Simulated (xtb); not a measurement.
H$_{6}$Al$_{2}$, singlet, at a GFN2-xTB geometry (such geometries of metal compounds can be far from the true shape).

Input for xtb:
```
$ xtb mol.xyz --gfn 2 --alpb acetonitrile --json

# file mol.xyz
8

Al     1.29340803     0.00694438     0.06286615
Al    -1.29170476    -0.00745144    -0.09136742
H      0.02796464     1.16227899    -0.57720055
H      1.13410454     0.03414778     1.60881325
H      2.68228510     0.00053968    -0.63718582
H      0.03849372    -1.18206371    -0.53486313
H     -1.31765234     0.02049459     1.46253600
H     -2.58733821    -0.02880547    -0.95158324
```

**Question.** What does this run give for the dipole moment, total energy, partial charges in atom order?

**Answer.** 
| Quantity | Value |
|---|---|
| dipole moment | 0.35 D |
| total energy | -5.2220 Eh |
| partial charges in atom order | Al1 0.42, Al2 0.42, H3 -0.17, H4 -0.13, H5 -0.12, H6 -0.17, H7 -0.13, H8 -0.12 |
